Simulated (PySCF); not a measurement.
def2 core potentials replace the inner electrons of I. The geometry has Ih symmetry (within 0.05 Å) and had no frequency check at the DFT level, so a distortion to lower symmetry isn't ruled out.

Delta-SCF ions had no search for a lower state. 

[B12I12]2- (charge -2, multiplicity 1)

These are PBE0-D3(BJ)/def2-SVPD // B3LYP-D3(BJ)/def2-SVP (PySCF 2.14.0) values and carry that method's errors.

- HOMO = -1.34 eV
- vertical detachment energy (Delta-SCF) = 2.38 eV
- total energy = -3871.1746 Ha
- cost = about 70 core-minutes (a rough figure)

Bonds (Å): B1–B2 1.790, B1–B5 1.790, B1–B6 1.790, B1–B7 1.790, B1–B12 1.790, B1–I13 2.187, B2–B5 1.790, B2–B6 1.790, B2–B10 1.790, B2–B11 1.790, B2–I14 2.187, B3–B4 1.790, B3–B7 1.790, B3–B8 1.790, B3–B9 1.790, B3–B12 1.790, B3–I15 2.187, B4–B6 1.790, B4–B7 1.790, B4–B8 1.790, B4–B11 1.790, B4–I16 2.187, B5–B9 1.790, B5–B10 1.790, B5–B12 1.790, B5–I17 2.187, B6–B7 1.790, B6–B11 1.790, B6–I18 2.187, B7–B12 1.790, B7–I19 2.187, B8–B9 1.790, B8–B10 1.790, B8–B11 1.790, B8–I20 2.187, B9–B10 1.790, B9–B12 1.790, B9–I21 2.187, B10–B11 1.790, B10–I22 2.187, B11–I23 2.187, B12–I24 2.187. Angles (°): B2–B1–B5 60.0, B2–B1–B6 60.0, B2–B1–B7 108.0, B2–B1–B12 108.0, B2–B1–I13 121.7, B5–B1–B6 108.0, B5–B1–B7 108.0, B5–B1–B12 60.0, B5–B1–I13 121.7, B6–B1–B7 60.0, B6–B1–B12 108.0, B6–B1–I13 121.7, B7–B1–B12 60.0, B7–B1–I13 121.7, B12–B1–I13 121.7, B1–B2–B5 60.0, B1–B2–B6 60.0, B1–B2–B10 108.0, B1–B2–B11 108.0, B1–B2–I14 121.7, B5–B2–B6 108.0, B5–B2–B10 60.0, B5–B2–B11 108.0, B5–B2–I14 121.7, B6–B2–B10 108.0, B6–B2–B11 60.0, B6–B2–I14 121.7, B10–B2–B11 60.0, B10–B2–I14 121.7, B11–B2–I14 121.7, B4–B3–B7 60.0, B4–B3–B8 60.0, B4–B3–B9 108.0, B4–B3–B12 108.0, B4–B3–I15 121.7, B7–B3–B8 108.0, B7–B3–B9 108.0, B7–B3–B12 60.0, B7–B3–I15 121.7, B8–B3–B9 60.0, B8–B3–B12 108.0, B8–B3–I15 121.7, B9–B3–B12 60.0, B9–B3–I15 121.7, B12–B3–I15 121.7, B3–B4–B6 108.0, B3–B4–B7 60.0, B3–B4–B8 60.0, B3–B4–B11 108.0, B3–B4–I16 121.7, B6–B4–B7 60.0, B6–B4–B8 108.0, B6–B4–B11 60.0, B6–B4–I16 121.7, B7–B4–B8 108.0, B7–B4–B11 108.0, B7–B4–I16 121.7, B8–B4–B11 60.0, B8–B4–I16 121.7, B11–B4–I16 121.7, B1–B5–B2 60.0, B1–B5–B9 108.0, B1–B5–B10 108.0, B1–B5–B12 60.0, B1–B5–I17 121.7, B2–B5–B9 108.0, B2–B5–B10 60.0, B2–B5–B12 108.0, B2–B5–I17 121.7, B9–B5–B10 60.0, B9–B5–B12 60.0, B9–B5–I17 121.7, B10–B5–B12 108.0, B10–B5–I17 121.7, B12–B5–I17 121.7, B1–B6–B2 60.0, B1–B6–B4 108.0, B1–B6–B7 60.0, B1–B6–B11 108.0, B1–B6–I18 121.7, B2–B6–B4 108.0, B2–B6–B7 108.0, B2–B6–B11 60.0, B2–B6–I18 121.7, B4–B6–B7 60.0, B4–B6–B11 60.0, B4–B6–I18 121.7, B7–B6–B11 108.0, B7–B6–I18 121.7, B11–B6–I18 121.7, B1–B7–B3 108.0, B1–B7–B4 108.0, B1–B7–B6 60.0, B1–B7–B12 60.0, B1–B7–I19 121.7, B3–B7–B4 60.0, B3–B7–B6 108.0, B3–B7–B12 60.0, B3–B7–I19 121.7, B4–B7–B6 60.0, B4–B7–B12 108.0, B4–B7–I19 121.7, B6–B7–B12 108.0, B6–B7–I19 121.7, B12–B7–I19 121.7, B3–B8–B4 60.0, B3–B8–B9 60.0, B3–B8–B10 108.0, B3–B8–B11 108.0, B3–B8–I20 121.7, B4–B8–B9 108.0, B4–B8–B10 108.0, B4–B8–B11 60.0, B4–B8–I20 121.7, B9–B8–B10 60.0, B9–B8–B11 108.0, B9–B8–I20 121.7, B10–B8–B11 60.0, B10–B8–I20 121.7, B11–B8–I20 121.7, B3–B9–B5 108.0, B3–B9–B8 60.0, B3–B9–B10 108.0, B3–B9–B12 60.0, B3–B9–I21 121.7, B5–B9–B8 108.0, B5–B9–B10 60.0, B5–B9–B12 60.0, B5–B9–I21 121.7, B8–B9–B10 60.0, B8–B9–B12 108.0, B8–B9–I21 121.7, B10–B9–B12 108.0, B10–B9–I21 121.7, B12–B9–I21 121.7, B2–B10–B5 60.0, B2–B10–B8 108.0, B2–B10–B9 108.0, B2–B10–B11 60.0, B2–B10–I22 121.7, B5–B10–B8 108.0, B5–B10–B9 60.0, B5–B10–B11 108.0, B5–B10–I22 121.7, B8–B10–B9 60.0, B8–B10–B11 60.0, B8–B10–I22 121.7, B9–B10–B11 108.0, B9–B10–I22 121.7, B11–B10–I22 121.7, B2–B11–B4 108.0, B2–B11–B6 60.0, B2–B11–B8 108.0, B2–B11–B10 60.0, B2–B11–I23 121.7, B4–B11–B6 60.0, B4–B11–B8 60.0, B4–B11–B10 108.0, B4–B11–I23 121.7, B6–B11–B8 108.0, B6–B11–B10 108.0, B6–B11–I23 121.7, B8–B11–B10 60.0, B8–B11–I23 121.7, B10–B11–I23 121.7, B1–B12–B3 108.0, B1–B12–B5 60.0, B1–B12–B7 60.0, B1–B12–B9 108.0, B1–B12–I24 121.7, B3–B12–B5 108.0, B3–B12–B7 60.0, B3–B12–B9 60.0, B3–B12–I24 121.7, B5–B12–B7 108.0, B5–B12–B9 60.0, B5–B12–I24 121.7, B7–B12–B9 108.0, B7–B12–I24 121.7, B9–B12–I24 121.7.
Charge -2, spin multiplicity 1.
